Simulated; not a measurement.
Reactions of C2H6BFSi (`B[SiH](F)C=C`).

Program: an electronic-structure code. Geometries: PBE0-D4/def2-TZVP. ΔE: electronic, gas phase. CCSD(T)/CBS adds triple-zeta CCSD(T) − MP2 to the extrapolated MP2 energy (def2 sets, frozen cores). This one scheme is used for every species. DFT in def2-TZVPP. B3LYP here is the variant with VWN-RPA as its local correlation; programs differ in this. Elements past krypton have def2 core potentials. For Ga, I outer-core shells are correlated without core-valence functions, which leaves a few kJ/mol of doubt a bond. Scalar relativity is left out up to krypton. Each species was taken in one conformer, which may not be the lowest. Close contacts that the SMILES don't draw, and that count in the energies: I···B 2.62 Å in `B[SiH](F)I`.

```tsv
reaction	B3LYP-D4 (kJ/mol)
`B[SiH](F)C=C` + `CCCCO` → `C=COCCCC` + `B[SiH2]F`	39
`B[SiH](F)C=C` → `C=C(F)B[SiH3]`	157
`B[SiH](F)C=C` + `BO` → `BO[SiH](F)C=C` + BH₃	-127
`B[SiH](F)C=C` + `[F][GaH][I]` → `B[SiH](F)I` + `C=[CH][GaH][F]`	38
`B[SiH](F)C=C` + `COCCO` → `B[SiH](F)OC` + `C=CCCO`	-130
`B[SiH](F)C=C` + `N[SiH2]F` → `C=C[SiH](F)N[SiH2]F` + BH₃	-99
`B[SiH](F)C=C` + `[OH][AlH][OH]` → `C=C[O][AlH][OH]` + `B[SiH2]F`	59
`B[SiH](F)C=C` + H₂ → `B[SiH2]F` + `C=C`	-13
`B[SiH](F)C=C` + `S[SiH2]Cl` → `C=C[SiH](F)S[SiH2]Cl` + BH₃	-98
`B[SiH](F)C=C` + H–F → `C=C[SiH](F)F` + BH₃	-177
```

Give the CCSD(T)/CBS values in the same order. (Best estimate.)

The calculation gave: 47, 172, -130, 31, -137, -102, 70, -13, -100, -175 kJ/mol.

Largest T1 diagnostic: 0.014, for `BO`.

Wall times of runs on species here (2 to 19 atoms): PBE0-D4/def2-TZVPP single point (24 runs), 0.05 to 14 s each on 2 to 4 threads, plus one NVIDIA H100 GPU for 3 of the runs; PBE0-D4/def2-TZVP vibrational analysis (16 runs), 0.15 s to 3.7 min each on 2 to 4 threads. They ran on various AMD EPYC, Arm Neoverse and Intel Xeon processors (where recorded). Some hosts and some GPUs were shared, so the times are rough. The program was a development build.
